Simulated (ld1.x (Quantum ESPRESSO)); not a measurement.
Pseudopotential generation for Tm: ultrasoft, LDA (PZ), scalar-relativistic.

Tm, ultrasoft, made with ld1.x (Quantum ESPRESSO) 7.5 (LDA (PZ), scalar-relativistic). Core [Kr] 4d10, reference 4f13 5s2 5p6 5d0 6s2 6p0. Waves: 5s (bound): rcut 1.85, rcutus 2.10 bohr; 6s (bound): rcut 1.85, rcutus 2.10 bohr; 5p (bound): rcut 2.35, rcutus 3.15 bohr; 6p (bound, empty): rcut 2.35, rcutus 3.15 bohr; 5d (bound, empty): rcut 3.00, rcutus 3.70 bohr; 5d channel at 2.7 Ry: rcut 3.00, rcutus 3.70 bohr; 4f (bound): rcut 0.70, rcutus 0.90 bohr; 4f channel at 2.4 Ry: rcut 0.70, rcutus 0.90 bohr. Local part: all-electron potential smoothed inside 1.85 bohr (lloc = -1). Core correction: none. Augmentation charge: PSQ, radius 0.65 bohr.

All-electron outer shells of the reference configuration (LDA (PZ), scalar-relativistic, ld1.x):

```json
{"shell": "4p", "level (eV)": "-325.67", "outermost node (bohr)": "0.26", "outermost maximum (bohr)": "0.49"}
{"shell": "4d", "level (eV)": "-171.45", "outermost node (bohr)": "0.24", "outermost maximum (bohr)": "0.50"}
{"shell": "5s", "level (eV)": "-53.54", "outermost node (bohr)": "0.59", "outermost maximum (bohr)": "1.10"}
{"shell": "5p", "level (eV)": "-27.05", "outermost node (bohr)": "0.64", "outermost maximum (bohr)": "1.26"}
{"shell": "6s", "level (eV)": "-4.04", "outermost node (bohr)": "1.49", "outermost maximum (bohr)": "3.25"}
{"shell": "4f", "level (eV)": "-3.31", "outermost node (bohr)": "–", "outermost maximum (bohr)": "0.49"}
{"shell": "6p", "level (eV)": "-1.17", "outermost node (bohr)": "1.84", "outermost maximum (bohr)": "4.67"}
{"shell": "5d", "level (eV)": "-0.95", "outermost node (bohr)": "0.72", "outermost maximum (bohr)": "2.12"}
```

Problem. Does this generation succeed?

Solution. No. ld1.x (Quantum ESPRESSO) 7.5 stopped with "find_q: too many iterations": no Bessel wave vectors were found that match the logarithmic derivative at the chosen radius.

The calculation behind this lasted 0.18 s of wall time on one thread (processor not recorded).
